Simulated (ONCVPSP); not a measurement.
## Which change was made? (Fr, ONCV)

francium (Fr), optimised norm-conserving Vanderbilt (ONCV), made with ONCVPSP 4.0.1 (PBEsol, scalar-relativistic). Core [Xe] 4f14 5d10, reference 6s2 6p6 7s1. Waves: 6s+7s: rc 3.40 bohr, ncon 4, nbas 8, qcut 4 1/bohr, 3 projectors, debl 1.1 Ha; 6p: rc 3.05 bohr, ncon 4, nbas 9, qcut 4.9 1/bohr, 2 projectors, debl 3.8 Ha; d scattering state at 0.12 Ha: rc 3.40 bohr, ncon 4, nbas 8, qcut 2.6 1/bohr, 2 projectors, debl 3.7 Ha. Local part: polynomial inside 2.20 bohr (lpopt 5, dvloc0 2 Ha). Core correction: polynomial model core, fcfact 0.3.

In the d channel the program set the typed energies aside and used 0.050, 3.750 Ha.

Cutoffs, loose and tight: the cutoffs (Ha) at which the residual kinetic energy of the hardest occupied pseudo-wave falls to 1 and 0.1 mHa per electron. They do not see the model core or the augmentation charge, which bear on the density cutoff. Test errors are all-electron minus pseudo excitation energies from the reference, over the configurations 6s2 6p6 7s0; 6s2 6p6 7s0.5; 6s2 6p6 7s0 7p1; 6s2 6p5 7s1; variants that change the core or the reference have their own tests.

The base gives: outcome: generated, projector energies reset by the program; cutoff, loose: 6.0 Ha; cutoff, tight: 8.1 Ha; bound ghosts: none; GHOST(+) flags above zero: s, d; largest test error (meV): -22.

Q: After one change the result is: outcome: generated, projector energies reset by the program; cutoff, loose: 6.0 Ha; cutoff, tight: 8.1 Ha; bound ghosts: d; GHOST(+) flags above zero: d; largest test error (meV): -21. Which change was it?
A. local potential polynomial inside 2.20 bohr (lpopt 5, dvloc0 2.5 Ha)
B. local potential polynomial inside 2.20 bohr (lpopt 5, dvloc0 4.5 Ha)
C. local potential polynomial inside 2.20 bohr (lpopt 5, dvloc0 9 Ha)

A: B. The others give: local potential polynomial inside 2.20 bohr (lpopt 5, dvloc0 2.5 Ha) → outcome: generated, projector energies reset by the program; cutoff, loose: 6.0 Ha; cutoff, tight: 8.1 Ha; bound ghosts: none; GHOST(+) flags above zero: p, d; largest test error (meV): +30 | local potential polynomial inside 2.20 bohr (lpopt 5, dvloc0 9 Ha) → outcome: generated, projector energies reset by the program; cutoff, loose: 6.0 Ha; cutoff, tight: 8.1 Ha; bound ghosts: p; GHOST(+) flags above zero: d; largest test error (meV): -22.

Timing: 4 timed runs behind this took 5.7 to 5.8 s of wall time each, on one thread (processor not recorded).
